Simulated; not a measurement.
Problem. These are the eigenvalues of the occupied orbitals of an atom or ion with whole-number occupations (eV). Method: Dirac Kohn-Sham, RPBE, spin-unpolarised, spherical densities, point nucleus; computed with a radial shooting solver on a logarithmic mesh with Libxc functionals.

1s1/2: -224888.0
2s1/2: -47064.31
2p1/2: -45567.29
2p3/2: -30606.89
3s1/2: -12771.93
3p1/2: -12132.47
3p3/2: -8473.453
3d3/2: -7641.307
3d5/2: -7072.432
4s1/2: -3769.062
4p1/2: -3470.064
4p3/2: -2408.384
4d3/2: -1998.372
4d5/2: -1840.781
4f5/2: -1305.217
4f7/2: -1258.062
5s1/2: -1052.845
5p1/2: -919.5095
5p3/2: -603.6670
5d3/2: -426.0014
5d5/2: -383.9673
6s1/2: -236.6638
6p1/2: -185.7490
5f5/2: -170.6978
5f7/2: -160.9240
6p3/2: -109.9970
6d3/2: -52.1850
6d5/2: -45.0493
7p1/2: -25.4555
7p3/2: -13.9181
6f5/2: -0.4952
6f7/2: -0.4206

Which element is it, and in what charge state? The configuration may be excited. Open shells, if any, are shared by 2j + 1.

Solution. Z = 118, oganesson, charge 0: Og in [Rn] 5f14 6d10 7p6 6f2. The list shows which subshells hold electrons but not how many an open one holds; the 1s level, -8264.5 hartree, gives Z - s = 128.6 by -(Z - s)^2/2, which with screening and relativity narrows Z to a few neighbours, and the depths of the outer levels then fix element, charge and occupations together.

The calculation behind this took 0.53 s on one thread (processor not recorded).
